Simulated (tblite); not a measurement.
C₆H₅CuO, charge +1, doublet, at the geometry of the source list (GFN-xTB shapes and energies of metal compounds can be far from the true ones) (the multiplicity is a formal guess); GFN1-xTB (tblite 0.6.0).

Input for tblite:
```
$ tblite run mol.xyz --method gfn1 --charge 1 --spin 1 --grad --json tblite.json --no-restart

# file mol.xyz
13

Cu     0.52210000     0.22760000     0.87150000
C     -1.36000000    -0.37300000     0.03070000
C     -0.37400000    -1.32420000    -0.31370000
C      0.61420000    -0.67010000    -1.08020000
C      0.23970000     0.68570000    -1.21030000
C     -0.97990000     0.86930000    -0.52410000
H     -2.27850000    -0.57650000     0.55420000
H     -0.41180000    -2.37850000    -0.09940000
H      1.46170000    -1.13940000    -1.54970000
H      0.75220000     1.42950000    -1.79600000
H     -1.55940000     1.77620000    -0.49780000
O      1.97340000     0.86150000     3.28510000
C      1.40040000     0.61180000     2.32980000
```

**Question.** What does tblite print? Leave out banner, timings and long lists.

**Answer.** 
```
xTB calculator
 | screened Coulomb repulsion
 | Coulomb electrostatics
 |  * isotropic Klopman-Ohno-Mataga-Nishimoto electrostatics
 |  * onsite third-order electrostatics
 | DFT-D3(BJ) dispersion correction

halogen bonding energy    0.0000000000000E+00 Eh
repulsion energy          3.2518714421345E-01 Eh
dispersion energy        -5.5062367653634E-03 Eh
number of electrons       4.5000000000000E+01 e
integral cutoff           3.2615407794351E+01 bohr

------------------------------------------------------------
  cycle        total energy    energy error   density error
------------------------------------------------------------
      1     -23.67405324180  -2.3993734E+01   7.5459762E-01
      2     -23.89208340743  -2.1803017E-01   4.2246718E-01
      3     -23.89136183615   7.2157127E-04   2.6191027E-01
      4     -23.98398460571  -9.2622770E-02   4.1256309E-02
      5     -23.98658974794  -2.6051422E-03   1.2758254E-02
      6     -23.98669689739  -1.0714945E-04   5.1922595E-03
      7     -23.98669623840   6.5898739E-07   2.5663164E-03
      8     -23.98670499978  -8.7613799E-06   3.8178797E-04
      9     -23.98670540749  -4.0770644E-07   7.0956469E-05
     10     -23.98670541848  -1.0987673E-08   1.5282110E-05
------------------------------------------------------------

electronic energy        -2.4306386325926E+01 Eh
total energy             -2.3986705418478E+01 Eh

Post processing:
 | Mayer-Wiberg bond orders

[Info] Tight-binding results written to 'tblite.txt'
[Info] JSON dump of results written to 'tblite.json'
```
